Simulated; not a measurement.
Polarisabilities and homonuclear dispersion coefficients (atomic units). All-electron calculation, scalar-relativistic Kohn-Sham, LDA (Slater exchange, Perdew-Wang correlation), spin-unpolarised, spherical densities, finite nucleus; Fermi nuclear charge, rms radius of each element as measured or else 0.836 A^(1/3) + 0.57 fm. Program: a radial shooting solver on a logarithmic mesh with Libxc functionals. Response by self-consistent Sternheimer equations with the Hartree and adiabatic LDA kernel, the relativistic mass of each level held fixed and spin-orbit coupling left out. For heavy and open-shell atoms this level of theory can miss by tens of per cent. "Uncoupled" leaves out the induced potential. Quadrupole and octupole values are given only where no p, d or f shell is open.

species  configuration  alpha1 (bohr^3)  alpha1, uncoupled  alpha2 (bohr^5)  alpha3 (bohr^7)      C6     C8  recommended alpha1
Cu       [Ar] 3d10 4s1            39.20              61.39            438.7             6532   250.8  12130        46.5 +/- 0.5
Cu+          [Ar] 3d10            8.170              11.19            72.75            317.5   27.94  603.4                   -
Cu2+          [Ar] 3d9            3.251              4.130                -                -   9.000      -                   -
Cu3+          [Ar] 3d8            1.694              2.086                -                -   3.961      -                   -
Cu4+          [Ar] 3d7            1.038              1.273                -                -   2.097      -                   -
Cu5+          [Ar] 3d6           0.7132             0.8871                -                -   1.256      -                   -
Cu6+          [Ar] 3d5           0.5342             0.6833                -                -  0.8221      -                   -

Recommended values: Schwerdtfeger and Nagle, table of static dipole polarisabilities (2023 update), measured or computed.

Beside tabulated values, note that spin-unpolarised runs miss the spin-polarisation part of the exchange energy of open shells.

Cost: 7 timed runs behind this needed 0.29 to 3.1 s of wall time each (median 0.3 s), on one thread (processor not recorded).
